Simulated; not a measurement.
The lutetium ion Lu4+, 67 electrons, occupied as [Xe] 4f13.

Method: scalar-relativistic Kohn-Sham, r2SCAN, spin-polarised, spherical densities, finite nucleus; open shells are filled with parallel spins first (spin-orbit coupling, left out, can overturn this in heavy ions); meta-GGA in the generalised Kohn-Sham scheme; Fermi nuclear charge, rms radius 5.37 fm; computed with a radial shooting solver on a logarithmic mesh with Libxc functionals.

Energy parts (eV):
| part | energy |
|---|---|
| total | -396193.05 |
| kinetic | 432830.73 |
| electron-nucleus | -973024.50 |
| Hartree | 152139.85 |
| exchange-correlation | -8139.14 |

Orbitals (lengths in bohr, moments of r in powers of bohr; r(max) is where P^2 peaks):
orbital  occ.  eigenvalue (eV)   <1/r>       <r^4>   r(max)
1s up       1        -63361.46   82.19   7.081e-07  0.01213
1s down     1        -63361.45   82.19   7.081e-07  0.01213
2s up       1        -10851.20   19.19   0.0001082  0.06928
2s down     1        -10851.20   19.19   0.0001082  0.06928
2p up       3        -9549.572   17.55  0.00008360  0.05660
2p down     3        -9549.566   17.56  0.00008360  0.05660
3s up       1        -2507.442   7.106    0.004012   0.1955
3s down     1        -2506.768   7.108    0.004009   0.1955
3p up       3        -2114.918   6.596    0.004281   0.1930
3p down     3        -2114.242   6.597    0.004278   0.1930
3d up       5        -1642.877   6.234    0.003342   0.1576
3d down     5        -1642.362   6.235    0.003338   0.1576
4s up       1        -544.4098   2.998     0.09627   0.4461
4s down     1        -543.0949   2.998     0.09631   0.4461
4p up       3        -414.8609   2.736      0.1277   0.4669
4p down     3        -413.5672   2.736      0.1278   0.4668
4d up       5        -245.0058   2.425      0.1940   0.4806
4d down     5        -243.7248   2.424      0.1946   0.4806
5s up       1        -107.6219   1.160       3.148    1.032
5s down     1        -107.0988   1.156       3.185    1.034
5p up       3         -75.8619  0.9895       5.706    1.166
5p down     3         -75.5122  0.9856       5.775    1.169
4f up       7         -58.2131   1.889      0.8484   0.4664
4f down     6         -57.0310   1.883      0.8803   0.4668
5d up       0         -38.0229  0.7140       21.53    1.508
5d down     0         -37.8503  0.7113       21.81    1.513
6s up       0         -32.9773  0.4884       86.76    2.464
6s down     0         -32.8470  0.4874       87.77    2.471

The highest occupied level is 4f down at -57.031 eV. The electron density at the nucleus is 1.176e+06 e/bohr^3 (large components only). Summed over all electrons, <r^2> = 29.02 bohr^2, which gives a Langevin (diamagnetic) susceptibility term of -23 x 10^-6 cm^3/mol. The density falls to 0.001 e/bohr^3 at r = 2.88 bohr.

The calculation behind this took 0.25 s of wall time on one thread (processor not recorded).
